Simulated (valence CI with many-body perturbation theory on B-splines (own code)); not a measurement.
## Fm XXVIII in three bases

Calculated by valence CI with perturbative core correlation (CI+MBPT): five valence electrons over a frozen Dirac-Fock core [Xe] 4f14, radial functions for each j: 7 s, 7 p, 8 d, 6 f, 4 g, 1 h, with the one-electron correlation potential Σ1 (screened to all orders), the two-electron term Σ2, the three-electron term Σ3, Breit, model QED; selected single and double excitations, second order for the rest (own B-spline code, finite nucleus).

The last digits are not significant, and no measured levels were compared; by estimate large intervals hold to a few tenths of a per cent, small ones and those within an open d or f shell to about a per cent. Among the levels kept, up to 300 cm⁻¹ of a level comes from second order outside the variational space, and about a tenth of that is noise between levels of different J, which matters for small intervals. Only levels of the ground parity were solved; by the run's estimate the other parity begins above the list, which can be wrong where configurations are misplaced.

The reference run has the lowest level (5d3/2^4 5d5/2) J=5/2 and an ionisation energy of 783.622 eV. Its largest variational space holds 20000 state functions.

Levels are named by their leading jj configuration (3d3/2^4 stands for four electrons in 3d with j = 3/2), which in mixed levels can hold well under half, so a name can repeat and another be missing. Letters in brackets count levels of one name in rising energy.

Changed runs:
A. basis 6 s, 6 p, 5 d, 5 f, 1 g
B. basis 5 s, 5 p, 4 d, 4 f

Excitation energies of the reference run in cm⁻¹, and shifts in cm⁻¹:

```
                      Level  Reference       A       B
(5d3/2^3 5d5/2^2) J=5/2 [a]     120534    -281    -692
(5d3/2^3 5d5/2^2) J=7/2 [a]     145198    -154    +288
(5d3/2^3 5d5/2^2) J=3/2 [a]     148164    -100    +242
   (5d3/2^3 5d5/2^2) J=11/2     151263     +16    +407
    (5d3/2^3 5d5/2^2) J=9/2     159819     -84    +751
(5d3/2^3 5d5/2^2) J=5/2 [b]     166239     -56   +1056
    (5d3/2^3 5d5/2^2) J=1/2     172710     +10   +1115
(5d3/2^3 5d5/2^2) J=7/2 [b]     175423     -19   +1268
(5d3/2^3 5d5/2^2) J=3/2 [b]     209496    +142   +1717
(5d3/2^2 5d5/2^3) J=5/2 [a]     264193    -308    -541
(5d3/2^2 5d5/2^3) J=7/2 [a]     282148    -311    +118
   (5d3/2^2 5d5/2^3) J=11/2     286207    -130    +206
     Ionisation energy (eV)    783.622  -0.077  -0.225
```

Time and hardware: 3 timed runs behind this took 98 s to 4.8 min of wall time each, on one thread of Arm Neoverse N1. The hosts were shared, so the times are rough.
